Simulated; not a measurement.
Program: an electronic-structure code.

Input file:

```yaml
crystal:
  periodic: [false, false, false]
  atoms:
    - { symbol: Sn, position_ang: [-0.333599, 0.472908, -0.327648] }
    - { symbol: O, position_ang: [0.191582, -0.207092, 1.475481] }
    - { symbol: H, position_ang: [-0.569419, -0.387976, 2.038495] }
    - { symbol: H, position_ang: [1.171999, 0.781599, -1.065589] }
    - { symbol: H, position_ang: [-1.270283, 1.897997, -0.12391] }
    - { symbol: H, position_ang: [-1.229759, -0.742032, -1.144209] }
    - { symbol: H, position_ang: [1.652169, -2.796765, 2.456985] }
    - { symbol: H, position_ang: [1.353709, -2.146038, 2.189195] }
magnetization:
  spin_polarized: true
  initial_magnetization: 1
basis:
  gaussian: { orbitals: def2-SVP }
hamiltonian:
  xc: pbe0
neb:
  order_check: false
  images: 9
  f_tol: 0.05
  max_iterations: 8
  spring: 0.5
  final_atoms:
    - { symbol: Sn, position_ang: [0.44850108, 0.08192376, -0.3644094] }
    - { symbol: O, position_ang: [-0.54369871, -0.79072053, 2.4632239] }
    - { symbol: H, position_ang: [-1.07932831, -1.55573029, 2.22485944] }
    - { symbol: H, position_ang: [1.02044026, 0.48329922, -1.93938637] }
    - { symbol: H, position_ang: [0.16487666, 1.53068653, 0.4882842] }
    - { symbol: H, position_ang: [-0.98218984, -0.8363424, -0.56220293] }
    - { symbol: H, position_ang: [1.66842174, -0.86041989, 0.3843026] }
    - { symbol: H, position_ang: [0.26937612, -1.1800954, 2.80412856] }
  initial_path:
    images:
      - { positions_ang: [[-0.333599, 0.472908, -0.327648], [0.191582, -0.207092, 1.475481], [-0.569419, -0.387976, 2.038495], [1.171999, 0.781599, -1.065589], [-1.270283, 1.897997, -0.12391], [-1.229759, -0.742032, -1.144209], [1.652169, -2.796765, 2.456985], [1.353709, -2.146038, 2.189195]] }
      - { positions_ang: [[-0.27309863, 0.39058212, -0.25307026], [0.16573524, -0.19679872, 1.6490119], [-0.62159367, -0.40612916, 2.16835827], [1.25457113, 0.65250326, -0.97164339], [-1.1933595, 1.82217601, -0.17210242], [-1.15600755, -0.85521377, -1.04190861], [1.53628664, -2.55649102, 2.06372059], [1.25386535, -1.97802771, 2.05643392]] }
      - { positions_ang: [[-0.21259827, 0.30825623, -0.17849252], [0.13988847, -0.18650544, 1.82254281], [-0.67376833, -0.42428233, 2.29822155], [1.33714325, 0.52340752, -0.87769778], [-1.11643601, 1.74635502, -0.22029484], [-1.0822561, -0.96839554, -0.93960823], [1.42040428, -2.31621705, 1.67045618], [1.15402171, -1.81001741, 1.92367283]] }
      - { positions_ang: [[-0.1520979, 0.22593035, -0.10391478], [0.11404171, -0.17621216, 1.99607371], [-0.725943, -0.44243549, 2.42808482], [1.41971538, 0.39431177, -0.78375217], [-1.03951251, 1.67053404, -0.26848726], [-1.00850466, -1.08157731, -0.83730784], [1.30452192, -2.07594307, 1.27719178], [1.05417806, -1.64200712, 1.79091175]] }
      - { positions_ang: [[-0.09159754, 0.14360446, -0.02933703], [0.08819495, -0.16591888, 2.16960461], [-0.77811766, -0.46058866, 2.5579481], [1.5022875, 0.26521603, -0.68980656], [-0.96258902, 1.59471305, -0.31667968], [-0.93475321, -1.19475908, -0.73500746], [1.18863956, -1.8356691, 0.88392737], [0.95433441, -1.47399683, 1.65815066]] }
      - { positions_ang: [[-0.03109717, 0.06127858, 0.04524071], [0.06234819, -0.1556256, 2.34313551], [-0.83029233, -0.47874182, 2.68781137], [1.58485963, 0.13612029, -0.59586096], [-0.88566552, 1.51889206, -0.3648721], [-0.86100176, -1.30794085, -0.63270707], [1.07275721, -1.59539512, 0.49066296], [0.85449076, -1.30598654, 1.52538958]] }
      - { positions_ang: [[0.06482248, 0.06540761, -0.03668931], [-0.05886119, -0.28264459, 2.36715319], [-0.88009952, -0.69413951, 2.59522098], [1.47197575, 0.20555608, -0.86456604], [-0.67555709, 1.52125095, -0.19424084], [-0.88523938, -1.21362116, -0.61860624], [1.19189011, -1.44840008, 0.46939089], [0.73746784, -1.28080831, 1.78113738]] }
      - { positions_ang: [[0.16074213, 0.06953665, -0.11861934], [-0.18007057, -0.40966357, 2.39117087], [-0.92990672, -0.90953721, 2.5026306], [1.35909188, 0.27499186, -1.13327112], [-0.46544865, 1.52360985, -0.02360958], [-0.90947699, -1.11930147, -0.60450542], [1.31102302, -1.30140503, 0.44811882], [0.62044491, -1.25563008, 2.03688517]] }
      - { positions_ang: [[0.25666178, 0.07366569, -0.20054936], [-0.30127995, -0.53668256, 2.41518854], [-0.97971392, -1.1249349, 2.41004021], [1.24620801, 0.34442765, -1.40197621], [-0.25534021, 1.52596874, 0.14702168], [-0.93371461, -1.02498178, -0.59040459], [1.43015593, -1.15440998, 0.42684675], [0.50342198, -1.23045186, 2.29263297]] }
      - { positions_ang: [[0.35258143, 0.07779472, -0.28247938], [-0.42248933, -0.66370155, 2.43920622], [-1.02952111, -1.3403326, 2.31744982], [1.13332413, 0.41386343, -1.67068129], [-0.04523177, 1.52832764, 0.31765294], [-0.95795223, -0.93066209, -0.57630376], [1.54928883, -1.00741494, 0.40557468], [0.38639905, -1.20527363, 2.54838077]] }
      - { positions_ang: [[0.44850108, 0.08192376, -0.3644094], [-0.54369871, -0.79072053, 2.4632239], [-1.07932831, -1.55573029, 2.22485944], [1.02044026, 0.48329922, -1.93938637], [0.16487666, 1.53068653, 0.4882842], [-0.98218984, -0.8363424, -0.56220293], [1.66842174, -0.86041989, 0.3843026], [0.26937612, -1.1800954, 2.80412856]] }
```

Run as:

```bash
$ dft run input.yaml --threads 1 --pin off --max-ram 2048MiB --backend cpu --events-out ev --progress --plain --runs-dir out
```

Task: What happens when this is run?

Result: The input was rejected before any iteration.

```
Error: a molecule whose nuclei and cores have a total charge of 36 cannot have a net charge of 0 together with 1 unpaired electrons
```

Time and hardware: the PBE0/def2-SVP path search behind this (8 atoms in its input) lasted 0.05 s of wall time on one thread of Arm Neoverse N1. The host was shared, so the time is rough. The program was a development build.
